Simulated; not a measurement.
Question: The mean radii <r> (bohr) of the occupied orbitals of an atom or ion are listed with their occupations. All-electron calculation, non-relativistic Kohn-Sham, LDA (Slater exchange, VWN5 correlation), spin-polarised, spherical densities, point nucleus. Program: a radial shooting solver on a logarithmic mesh with Libxc functionals.

| orbital | occ. | <r> |
|---|---|---|
| 1s up | 1 | 0.01720 |
| 1s down | 1 | 0.01720 |
| 2s up | 1 | 0.07210 |
| 2s down | 1 | 0.07210 |
| 2p up | 3 | 0.06082 |
| 2p down | 3 | 0.06082 |
| 3s up | 1 | 0.1802 |
| 3s down | 1 | 0.1802 |
| 3p up | 3 | 0.1711 |
| 3p down | 3 | 0.1711 |
| 3d up | 5 | 0.1486 |
| 3d down | 5 | 0.1486 |
| 4s up | 1 | 0.3884 |
| 4s down | 1 | 0.3884 |
| 4p up | 3 | 0.3888 |
| 4p down | 3 | 0.3888 |
| 4d up | 5 | 0.3875 |
| 4d down | 5 | 0.3874 |
| 4f up | 7 | 0.3804 |
| 4f down | 7 | 0.3802 |
| 5s up | 1 | 0.8166 |
| 5s down | 1 | 0.8164 |
| 5p up | 3 | 0.8568 |
| 5p down | 3 | 0.8565 |
| 5d up | 5 | 0.9701 |
| 5d down | 4 | 0.9698 |
| 6s up | 1 | 1.775 |
| 6s down | 1 | 1.776 |
| 6p up | 3 | 1.966 |
| 6p down | 2 | 1.967 |
| 7s up | 1 | 3.688 |

Name the element and its charge. Open shells, if any, are filled with parallel spins first.

Answer: Z = 88, radium, charge +3: Ra3+ in [Xe] 4f14 5d9 6s2 6p5 7s1. The 1s radius gives Z: for a bare nucleus <r> = 1.5/Z, 0.01705 bohr for Z = 88, and screening makes it slightly larger (0.01720 here). The occupations add up to 85, and the charge is Z minus that.

The calculation behind this took 0.34 s of wall time on one thread (processor not recorded).
